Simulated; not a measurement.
Program: an electronic-structure code.

input.yaml

```yaml
crystal:
  periodic: [false, false, false]
  atoms:
    - { symbol: "N", position_ang: [0.52205, 1.764675, 0.560283] }
    - { symbol: C, position_ang: [0.249222, 0.732603, 1.253274] }
    - { symbol: Si, position_ang: [-0.619409, -0.69359, 0.349195] }
    - { symbol: C, position_ang: [-0.097175, -0.592562, -1.458017] }
    - { symbol: Br, position_ang: [1.766757, -1.119263, -1.635302] }
    - { symbol: H, position_ang: [0.973992, 2.49079, 1.129537] }
    - { symbol: H, position_ang: [0.483937, 0.656468, 2.335786] }
    - { symbol: H, position_ang: [-0.2648, -2.013378, 0.948626] }
    - { symbol: H, position_ang: [-2.101133, -0.498992, 0.458144] }
    - { symbol: H, position_ang: [-0.685545, -1.235524, -2.125833] }
    - { symbol: H, position_ang: [-0.162597, 0.451574, -1.795092] }
basis:
  gaussian: { orbitals: def2-SVP }
hamiltonian:
  xc: pbe0
  dispersion: d4
neb:
  order_check: false
  images: 7
  f_tol: 0.05
  max_iterations: 8
  initial_path: linear
  final_atoms:
    - { symbol: "N", position: [0.35174456, 1.92124419, 1.63642179] }
    - { symbol: C, position: [0.65083407, 0.78886156, 1.13613839] }
    - { symbol: Si, position: [-0.55141465, -0.41774297, 0.29761945] }
    - { symbol: C, position: [-0.02616726, -0.72156332, -1.49410186] }
    - { symbol: Br, position: [1.74777347, -1.52148662, -1.52351235] }
    - { symbol: H, position: [-0.65519813, 2.10944014, 1.53768261] }
    - { symbol: H, position: [1.71652636, 0.49407482, 1.19364377] }
    - { symbol: H, position: [-0.59269774, -1.72964082, 1.0081776] }
    - { symbol: H, position: [-1.90634254, 0.22264335, 0.3168377] }
    - { symbol: H, position: [-0.70129921, -1.41424862, -2.01582119] }
    - { symbol: H, position: [0.03154006, 0.21121928, -2.07248492] }
```

Command:

```bash
$ dft run input.yaml --threads 2 --pin off --max-ram 3072MiB --backend cpu --events-out ev --progress --plain --runs-dir out
```

**Question.** Does this input run?

**Answer.** The input was rejected before any iteration.

```
Error: 11 input errors — fix all and re-run
  1. invalid value for `neb.final_atoms`: atom 0 takes position alone, and under basis.gaussian position_ang alone
  2. invalid value for `neb.final_atoms`: atom 1 takes position alone, and under basis.gaussian position_ang alone
  3. invalid value for `neb.final_atoms`: atom 2 takes position alone, and under basis.gaussian position_ang alone
  4. invalid value for `neb.final_atoms`: atom 3 takes position alone, and under basis.gaussian position_ang alone
  5. invalid value for `neb.final_atoms`: atom 4 takes position alone, and under basis.gaussian position_ang alone
  6. invalid value for `neb.final_atoms`: atom 5 takes position alone, and under basis.gaussian position_ang alone
  7. invalid value for `neb.final_atoms`: atom 6 takes position alone, and under basis.gaussian position_ang alone
  8. invalid value for `neb.final_atoms`: atom 7 takes position alone, and under basis.gaussian position_ang alone
  9. invalid value for `neb.final_atoms`: atom 8 takes position alone, and under basis.gaussian position_ang alone
 10. invalid value for `neb.final_atoms`: atom 9 takes position alone, and under basis.gaussian position_ang alone
 11. invalid value for `neb.final_atoms`: atom 10 takes position alone, and under basis.gaussian position_ang alone
```

Run time: the PBE0-D4/def2-SVP path search behind this (11 atoms in its input) lasted 0.03 s of wall time on 2 threads of Arm Neoverse V1. The host was shared, and the program was a development build.
